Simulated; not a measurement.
`[NH2][GeH2][O]BF` + `NC[SiH3]` → `NC[SiH2]BF` + `[NH2][GeH2][OH]`  (formal exchange of groups at a B–O bond)

Calculated with an electronic-structure code (gas phase, PBE0-D4/def2-TZVP geometries, no zero-point term in ΔE). CCSD(T)/CBS is the MP2 limit (def2-TZVPP, def2-QZVPP) plus CCSD(T) − MP2 in def2-TZVPP, frozen cores. DFT in def2-TZVPP. B3LYP here is the variant with VWN-RPA as its local correlation; programs differ in this. For Ge outer-core shells are correlated without core-valence functions, which leaves a few kJ/mol of doubt a bond. Scalar relativity is left out up to krypton. One conformer a species, not always the lowest.

`[NH2][GeH2][O]BF`:

```xyz
10

N     0.482   -0.226   -1.925
Ge   -0.726   -0.353   -0.578
O     0.083   -0.513    1.030
B     0.281    0.458    1.925
F     0.934    0.171    3.048
H     1.022    0.626   -1.960
H     1.091   -1.022   -2.052
H    -1.564    0.929   -0.543
H    -1.505   -1.659   -0.723
H    -0.097    1.590    1.779
```

`NC[SiH3]`:

Cartesian coordinates in Å:
```
N 1.408 0.411 -0.375
C 0.411 -0.581 0.012
Si -1.222 0.266 0.415
H 1.127 0.897 -1.217
H 2.303 -0.022 -0.565
H 0.747 -1.081 0.927
H 0.237 -1.378 -0.728
H -1.647 1.098 -0.746
H -1.088 1.145 1.604
H -2.275 -0.755 0.674
```

`NC[SiH2]BF`:

Z-matrix (Å, degrees):
```
C
Si 1 1.886
N 1 1.458 2 111.1
H 1 1.096 2 106.9 3 -118.6
H 1 1.102 2 108.7 3 127.4
B 2 2.036 1 113.4 3 -176.2
H 2 1.496 1 109.1 3 -56.3
H 2 1.491 1 111.0 3 61.0
H 3 1.012 1 111.0 2 60.0
H 3 1.012 1 111.2 2 179.1
F 6 1.325 2 120.6 1 1.5
H 6 1.204 2 123.8 1 -178.6
```

`[NH2][GeH2][OH]`:

Z-matrix (Å, degrees):
```
Ge
O 1 1.780
N 1 1.819 2 104.8
H 1 1.538 2 111.2 3 -115.1
H 1 1.549 2 106.5 3 123.0
H 2 0.959 1 112.2 3 -147.4
H 3 1.009 1 115.8 2 -150.0
H 3 1.009 1 117.0 2 77.3
```

| level | ΔE (kJ/mol) | difference from CCSD(T)/CBS |
| --- | --- | --- |
| PBE-D4 | 184.8 | -11.3 |
| r2SCAN-D4 | 198.1 | 2.0 |
| B3LYP-D4 | 200.3 | 4.2 |
| ωB97X-V | 196.2 | 0.1 |
| ωB97M-V | 202.2 | 6.1 |
| HF/def2-TZVPP | 214.4 | 18.3 |
| MP2/def2-TZVPP | 206.7 | 10.6 |
| SCS-MP2/def2-TZVPP | 206.1 | 10.0 |
| CCSD/def2-TZVPP | 201.8 | 5.7 |
| CCSD/CBS(def2) | 197.1 | 1.0 |
| CCSD(T)/CBS | 196.1 | 0 |

Largest T1 diagnostic among the species: 0.013.

In def2-TZVPP, CCSD(T) changes the Hartree–Fock value by −13.5 kJ/mol (the triples alone add −0.9 kJ/mol) and MP2 changes it by −7.7 kJ/mol. From PBE to PBE0 (25 % exact exchange), in def2-TZVPP and without D4, ΔE moves by +5.9 kJ/mol.

CCSD(T)/CBS has its own doubt, a few kJ/mol and more with outer-core shells, so smaller differences from it don't rank the levels.

Wall times of runs on species here (8 to 12 atoms): PBE-D4/def2-TZVPP single point (4 runs), 2 to 2.3 s each; B3LYP-D4/def2-TZVPP single point (4 runs), 3.2 to 3.9 s each; wB97X-V/def2-TZVPP single point (4 runs), 6 to 8 s each; wB97M-V/def2-TZVPP single point (4 runs), 8.5 to 11 s each; PBE0-D4/def2-TZVP relaxation (4 runs), 18 to 41 s each; CCSD(T)/def2-TZVPP single point (4 runs), 38 s to 3.2 min each. They ran on 2 to 4 threads of various AMD EPYC and Arm Neoverse processors. The hosts were shared, so the times are rough. The program was a development build.
